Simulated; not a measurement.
Species: V III. Configuration: [Ar] 3d3 (the NIST ground configuration). Calculated with a radial shooting solver on a logarithmic mesh with Libxc functionals: scalar-relativistic Kohn-Sham, exchange-only r2SCAN, spin-polarised, spherical densities, finite nucleus; open shells are filled with parallel spins first; meta-GGA in the generalised Kohn-Sham scheme; Fermi nuclear charge, rms radius 3.6002 fm.

Normalised radial functions P(r) = r R(r), r in bohr:

r,3s up,4s up
0.009382,0.1840,0.0618
0.014,0.2433,0.0817
0.02071,0.3007,0.1010
0.0309,0.3356,0.1126
0.04573,0.3065,0.1026
0.06822,0.1603,0.0531
0.1018,-0.1271,-0.0439
0.1506,-0.4600,-0.1551
0.2247,-0.5914,-0.1943
0.3352,-0.2208,-0.0581
0.4961,0.5505,0.2036
0.7401,1.1191,0.3266
1.095,0.9581,0.0628
1.634,0.4171,-0.4219
2.438,0.0818,-0.6771
3.607,0.0058,-0.4895
5.382,0.0001,-0.1566
7.964,0.0000,-0.0185

3s up: eigenvalue -90.290 eV, 2 radial nodes at r = 0.0871, 0.380 bohr, <r> = 0.949 bohr, 90 % of the charge inside 1.42 bohr. 4s up (empty): eigenvalue -17.044 eV, 3 radial nodes at r = 0.0867, 0.368, 1.16 bohr, <r> = 2.82 bohr, 90 % of the charge inside 4.12 bohr.

The calculation behind this took 0.13 s of wall time on one thread (processor not recorded).
